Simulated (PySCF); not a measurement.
**Computed structure and properties of [Ho(NCS)2]+**

System: [Ho(NCS)2]+ (singlet in the valence; each metal's 4f electrons, 10 of them, lie in its core potential, out of spins and levels); start: template (C2v). Method: PySCF 2.14.0, RKS PBE0, Ho lcecp-1-SVP with ECP56, N def2-SVP, C def2-SVP, S def2-SVP; non-relativistic Hamiltonian with scalar-relativistic core potentials where named; density fitting; no spin-orbit coupling.

Input of the relaxation:

```python
mol = gto.M(atom='''
Ho    -0.00000     0.00000    -0.69319
N      2.11790    -0.00000     0.25461
C      3.20410    -0.00000     0.74071
S      4.67370    -0.00000     1.39841
N     -2.11790     0.00000     0.25461
C     -3.20410     0.00000     0.74071
S     -4.67370     0.00000     1.39841''',
    basis={'Ho': 'lcecp-1-SVP', 'N': 'def2-SVP', 'C': 'def2-SVP', 'S': 'def2-SVP'},
    ecp={'Ho': 'lcecp-1-SVP'},
    charge=1, spin=0)
mf = dft.RKS(mol, xc='PBE0')
mf.grids.atom_grid = (50, 194)  # f atoms: unpruned, at least (60, 302)
mf = mf.density_fit()  # fitting sets: Ho AutoAux, N def2-universal-JKFIT, C def2-universal-JKFIT, S def2-universal-JKFIT
mf.conv_tol = 1e-08; mf.max_cycle = 55
mf.kernel(dm0)  # dm0: converged density of the start geometry
# quasi-Newton relaxation in Cartesian coordinates to a largest gradient under 0.00045 Eh/bohr, steps kept in the point group
```

Run from Python with OMP_NUM_THREADS=2; the lines above give its settings. Where DIIS fails, smearing, a level shift and second-order steps follow.
It took 87 s on 2 threads of Arm Neoverse V2, on a shared host, from the converged density of the start.

Course of the relaxation:

```tsv
step	energy above end (eV)	largest force component within the symmetry (eV/Å)
0	1.1846	4.656
1	0.5123	1.987
2	0.1738	1.331
3	0.1333	0.389
4	0.1012	0.481
5	0.0472	0.585
6	0.0263	0.259
7	0.0207	0.195
10	0.0070	0.328
11	0.0032	0.309
12	0.0016	0.206
13	0.0001	0.034
14	0.0001	0.041
15	0.0000	0.009
```
(The steps between are left out.)

Relaxed geometry (C2v):

```xyz
7

Ho    0.0000    0.0000   -1.1529
N     1.7083    0.0000    0.0035
C     2.6292    0.0000    0.8056
S     3.8108    0.0000    1.8144
N    -1.7083    0.0000    0.0035
C    -2.6292    0.0000    0.8056
S    -3.8108    0.0000    1.8144
```

```
     contact      Å
Ho1–N2 (NCS)  2.063
Ho1–N5 (NCS)  2.063
```

On the finer grid (75, 302):

```json
{"HOMO": "-11.06 eV", "LUMO": "-7.31 eV", "Dipole about the centre of mass": "6.55 D", "Set of Mulliken populations of Ho1 outside the core potential": "s 2.19, p 6.17, d 1.18, f 0.05", "D3(BJ) dispersion energy (not in the energies)": "-0.197 eV"}
```

```json
{"atom": "Ho1", "Mulliken (e)": "1.42", "Löwdin (e)": "1.15", "spin (e)": "0.00"}
{"atom": "N2", "Mulliken (e)": "-0.33", "Löwdin (e)": "-0.25", "spin (e)": "0.00"}
{"atom": "C3", "Mulliken (e)": "0.08", "Löwdin (e)": "-0.07", "spin (e)": "0.00"}
{"atom": "S4", "Mulliken (e)": "0.04", "Löwdin (e)": "0.24", "spin (e)": "0.00"}
{"atom": "N5", "Mulliken (e)": "-0.33", "Löwdin (e)": "-0.25", "spin (e)": "0.00"}
{"atom": "C6", "Mulliken (e)": "0.08", "Löwdin (e)": "-0.07", "spin (e)": "0.00"}
{"atom": "S7", "Mulliken (e)": "0.04", "Löwdin (e)": "0.24", "spin (e)": "0.00"}
```

The 4f levels lie in the core potential and are missing. Their spin isn't counted.

On the grid (50, 194), as all that follows. Harmonic modes: a minimum within the noise of the softest modes; lowest 26 cm⁻¹ (negative: unstable), highest 2058 cm⁻¹, zero-point energy 0.587 eV.

Taking off one NCS (charge -1, singlet; the rest: singlet) in vacuum, both parts rigid, costs 13.17 eV; the small basis without counterpoise inflates it. Most of it is the attraction of opposite charges; other ways to part are cheaper, and one spin state was tried for the rest.

Rigid scan of NCS along the line from its metal:

(distance to N2 (Å), energy (eV)): (1.76, 1.424), (1.86, 0.547), (1.96, 0.118), (2.06, 0.000), (2.16, 0.091), (2.26, 0.317), (2.46, 0.990), (2.76, 2.149), (3.16, 3.451), (3.66, 4.397)

One start shape was tried, so this needn't be the lowest isomer.

An lcecp potential fixes the number of 4f electrons, so in runs with it no electron can move into or out of that shell.
